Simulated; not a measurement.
Sn V, configuration [Ar] 3d10 4p6 4d10 4f2 (not the ground configuration).

All-electron calculation, Dirac Kohn-Sham, PBE, spin-unpolarised, spherical densities, point nucleus; open shells are shared between the two j in proportion to 2j + 1. Program: a radial shooting solver on a logarithmic mesh with Libxc functionals.

Energy parts (hartree):
part                        energy
total                  -6163.45328
kinetic                 6489.10364
electron-nucleus      -14859.35091
Hartree                 2369.58307
exchange-correlation    -162.78908

Orbitals (lengths in bohr, moments of r in powers of bohr; <r^-3> diverges for s and p1/2):
orbital      occ.  eigenvalue (hartree)      <r>   <1/r>  <r^-3>      <r^4>
1s1/2           2             -1068.179  0.02905   53.09       -  3.405e-06
2s1/2           2             -163.3019   0.1251   12.31       -  0.0005909
2p1/2           2             -152.7103   0.1058   12.29       -  0.0003809
2p3/2           4             -144.2298   0.1112   11.45    4303  0.0004477
3s1/2           2             -33.45447   0.3388   4.356       -    0.02633
3p1/2           2             -29.15089   0.3295   4.264       -    0.02552
3p3/2           4             -27.59923   0.3406   4.057   802.6    0.02895
3d3/2           4             -19.99515   0.3119   3.904   126.1    0.02464
3d5/2           6             -19.67454   0.3155   3.850   117.7    0.02564
4p1/2           2              -5.65487   0.8463   1.626       -      1.011
4p3/2           4              -5.36140   0.8731   1.561   152.1      1.145
4d3/2           4              -3.03789    1.006   1.317   17.98      2.334
4d5/2           6              -2.99310    1.016   1.302   16.67      2.431
4f5/2    0.857143              -0.84274    2.147  0.6144  0.6873      64.66
4f7/2     1.14286              -0.84143    2.154  0.6118  0.6760      65.32

The highest occupied level is 4f7/2 at -22.896 eV. The density falls to 0.001 e/bohr^3 at r = 3.85 bohr. Summed over all electrons, <r^2> = 30.85 bohr^2, which gives a Langevin (diamagnetic) susceptibility term of -24.4 x 10^-6 cm^3/mol.

Run time: the calculation behind this took 0.13 s of wall time on one thread (processor not recorded).
